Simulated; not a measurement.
An input meant for CuCl2 (charge 0, doublet).

```yaml
crystal:
  periodic: [true, true, true]
  atoms:
    - {symbol: Cu, position_ang: [0.000048, 0.000202, 0.000296]}
    - {symbol: Cl, position_ang: [1.261094, 1.131309, -1.170632]}
    - {symbol: Cl, position_ang: [-1.261152, -1.131511, 1.170336]}
basis:
  gaussian: {orbitals: def2-TZVP}
magnetization: {spin_polarized: true, initial_magnetization: 1}
hamiltonian: {xc: {name: PBE0}, dispersion: d4}
scf: {lower_state_search: off}
output: {forces: true}
```

```sh
$ dft run in.yaml --threads 4 --pin off --events-out ev --progress --plain --max-ram 3916MiB
```

(1) Predict how the program answers.

Results:

(1) The input was rejected before any iteration. The species is marked periodic without a cell.
```
Error: YAML parse error: error: line 2 column 3: crystal: missing field `lattice` (a structure is typed as `lattice` and `atoms`, a molecule's as `atoms` in Å alone, or read from a run's directory, `checkpoint`)
 --> <input>:2:3
1 | crystal:
2 |   periodic: [true, true, true]
3 |   atoms:
4 |     - {symbol: Cu, position_ang: [0.000048, 0.000202, 0.000296]}
```

Time and hardware: the run behind this (3 atoms in its input) lasted 0.05 s of wall time on 4 threads of Intel Xeon Platinum 8581C. The host was shared, so the time is rough. The program was a development build.
